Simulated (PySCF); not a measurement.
Job file and geometry (Å, from PBE0-D3(BJ)/def2-SVP) of an NMR shielding run on In(OCMe2)Et3, C₉H₂₁InO, GIAO PBE0/pcSseg-1 In:def2-TZVP NMR shielding, core potentials past Kr, else non-relativistic, gas phase in PySCF; density fitting, a coarse starting grid and PySCF grid level 2 are the driver's defaults:

```
$ OMP_NUM_THREADS=2 python probes_run.py task.json out

{"job": {"kind": "nmr", "xc": "PBE0", "basis": {"default": "pcSseg-1", "In": "def2-TZVP"}}, "charge": 0, "multiplicity": 1}
In    -0.269673     0.139216    -1.063058
O     -0.151275     0.132099     1.365213
C      0.368530    -0.680967     2.111195
C      0.260751    -0.520912     3.596069
C      1.104921    -1.875702     1.583123
H     -0.124957    -1.447601     4.049696
H      1.265614    -0.357293     4.018418
H     -0.389521     0.326231     3.844207
H      1.651577    -1.611440     0.667441
H      0.355080    -2.636177     1.307074
H      1.783069    -2.314264     2.326575
C      1.908437     0.285274    -1.374672
C      2.302252     1.216755    -2.517178
H      2.327518    -0.722386    -1.541250
H      2.345130     0.647943    -0.426978
H      3.397049     1.305349    -2.639475
H      1.904953     0.872042    -3.486469
H      1.914602     2.237282    -2.363804
C     -1.427180     1.996605    -1.126615
C     -0.785628     3.128664    -0.332462
H     -2.440383     1.781015    -0.747923
H     -1.556600     2.287899    -2.183365
H     -1.382594     4.058501    -0.357829
H     -0.657212     2.857202     0.728074
H      0.216287     3.383594    -0.716417
C     -1.262845    -1.819178    -1.216049
C     -2.428338    -2.012986    -0.252749
H     -0.510679    -2.617080    -1.091986
H     -1.617724    -1.910466    -2.257531
H     -2.917693    -2.998037    -0.361897
H     -2.117867    -1.929534     0.803190
H     -3.209740    -1.249839    -0.401009
```

Question: Write the output of this run.

Answer: 
```
coarse grid: 111800 points
cycle   1  E = -618.9362838279  dE = -3.094e+01  |g| = 2.488e+00  |ddm| = 4.568e+01
cycle   2  E = -576.7635140886  dE =  4.217e+01  |g| = 9.408e+00  |ddm| = 3.157e+01
cycle   3  E = -620.0360247200  dE = -4.327e+01  |g| = 1.168e+00  |ddm| = 3.062e+01
cycle   4  E = -620.1532928183  dE = -1.173e-01  |g| = 1.099e+00  |ddm| = 2.054e+00
cycle   5  E = -620.3568569334  dE = -2.036e-01  |g| = 2.432e-01  |ddm| = 8.048e-01
cycle   6  E = -620.3679855173  dE = -1.113e-02  |g| = 9.228e-02  |ddm| = 2.445e-01
cycle   7  E = -620.3697844297  dE = -1.799e-03  |g| = 1.311e-02  |ddm| = 7.106e-02
cycle   8  E = -620.3698213158  dE = -3.689e-05  |g| = 6.092e-03  |ddm| = 1.734e-02
cycle   9  E = -620.3698300233  dE = -8.707e-06  |g| = 1.423e-03  |ddm| = 7.150e-03
final grid: 238936 points
cycle  10  E = -620.3699207556  dE =  2.712e-07  |g| = 2.121e-03  |ddm| = 5.317e-03
cycle  11  E = -620.3699189094  dE =  1.846e-06  |g| = 3.651e-03  |ddm| = 4.991e-03
cycle  12  E = -620.3699217538  dE = -2.844e-06  |g| = 4.366e-04  |ddm| = 3.093e-03
cycle  13  E = -620.3699217932  dE = -3.939e-08  |g| = 6.011e-05  |ddm| = 3.477e-04
cycle  14  E = -620.3699217940  dE = -7.865e-10  |g| = 1.321e-05  |ddm| = 6.724e-05
converged SCF energy = -620.3699217940

GIAO shielding tensors (ppm)
atom      isotropic    diamagn.    paramagn.     s11        s22        s33       span
  0 In         nan         nan         nan        nan        nan        nan        nan
  1 O     -268.705     410.861    -679.566   -752.730   -372.344    318.958   1071.689
  2 C      -39.261     254.795    -294.056   -111.156   -110.517    103.890    215.046
  3 C      150.124     252.606    -102.482    128.129    132.867    189.376     61.248
  4 C      154.443     257.992    -103.549    137.214    142.474    183.642     46.427
  5 H       28.802      27.999       0.803     26.027     27.882     32.498      6.471
  6 H       28.893      28.357       0.537     26.244     27.415     33.021      6.777
  7 H       29.084      29.992      -0.908     24.968     28.503     33.782      8.814
  8 H       28.957      36.375      -7.417     23.179     29.316     34.377     11.199
  9 H       29.078      33.728      -4.650     24.508     30.686     32.040      7.532
 10 H       29.085      30.919      -1.835     25.305     28.365     33.584      8.279
 11 C      176.944     253.260     -76.316    165.251    172.771    192.811     27.559
 12 C      170.012     243.918     -73.905    159.014    164.897    186.126     27.112
 13 H       30.744      33.968      -3.224     24.923     31.121     36.189     11.266
 14 H       31.011      35.732      -4.721     26.128     30.750     36.154     10.026
 15 H       29.785      26.763       3.022     23.977     26.832     38.548     14.571
 16 H       30.181      29.320       0.861     25.335     28.507     36.700     11.365
 17 H       29.897      30.389      -0.492     23.823     30.364     35.505     11.682
 18 C      181.899     253.237     -71.338    169.365    177.689    198.643     29.279
 19 C      170.374     247.814     -77.440    159.315    165.942    185.866     26.551
 20 H       30.348      33.757      -3.409     24.422     29.965     36.658     12.236
 21 H       30.939      31.847      -0.909     26.084     28.704     38.028     11.944
 22 H       29.740      27.795       1.946     24.071     26.693     38.458     14.387
 23 H       29.794      33.477      -3.683     24.189     29.590     35.603     11.414
 24 H       29.958      32.042      -2.084     24.306     30.066     35.502     11.196
 25 C      177.554     253.123     -75.569    171.784    173.419    187.460     15.677
 26 C      170.544     247.692     -77.148    160.867    165.274    185.490     24.623
 27 H       30.999      34.873      -3.875     26.769     29.720     36.506      9.737
 28 H       30.952      32.142      -1.190     25.858     29.061     37.936     12.078
 29 H       29.904      28.159       1.745     24.481     26.558     38.673     14.191
 30 H       30.893      34.398      -3.505     25.315     31.678     35.685     10.371
 31 H       30.054      31.650      -1.596     24.733     29.423     36.006     11.273
```

Question: Turn these shieldings into chemical shifts. Chemical shifts δ = σref − σ; ¹⁷O (σ = 334.56 ppm) vs H2O; ¹³C (σ = 184.41 ppm), ¹H (σ = 31.27 ppm) against TMS, all at this level.

Answer: Averaging equivalent atoms: O 1: 603.3; C 2: 223.7; C 3/4: 32.1; C 12/19/26: 14.1; C 11/18/25: 5.6; H 5/6/7/8/9/10: 2.28; H 15/16/17/22/23/24/29/30/31: 1.24; H 13/14/20/21/27/28: 0.43 ppm. No reference was computed at this level for In. Unscaled 17O shifts of doubly bonded oxygen tend to come out too high, by tens of ppm or more. Experimental scales use liquid or dissolved standards, which lie at an offset from isolated H2O (liquid H2O: subtract about 36 ppm).

In is described by an effective core potential, so it has no shielding of its own here; spin–orbit effects on the atoms bonded to it, which can be large, are absent, and the values of these neighbours are rough.

Size and cost of the density-fitted run: 325 basis functions; peak memory 2.5 GiB.

The PBE0/pcSseg-1 In:def2-TZVP NMR shielding run behind this (32 atoms in its input) took 2.3 min of wall time on 2 threads of Intel Xeon Platinum 8259CL. The host was shared with other jobs, which can slow a run.
